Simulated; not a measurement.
Values are calculated unless marked as measured or tabulated.
Pd I, configuration [Kr] 4d10. Level of theory: Dirac Kohn-Sham, B86b exchange with PBE correlation, spin-unpolarised, spherical densities, finite nucleus; Fermi nuclear charge, rms radius 4.5318 fm (a radial shooting solver on a logarithmic mesh with Libxc functionals).

X-ray form factor f0, the Fourier transform of the density (f0(0) = 46):

sin(theta)/lambda (1/angstrom),f0 (electrons)
0.05,45.198
0.1,43.086
0.15,40.257
0.2,37.212
0.25,34.253
0.3,31.533
0.4,27.015
0.5,23.668
0.6,21.205
0.8,17.702
1,14.883
1.25,11.765
1.5,9.290
2,6.462

Timing: the calculation behind this took 0.17 s of wall time on one thread (processor not recorded).
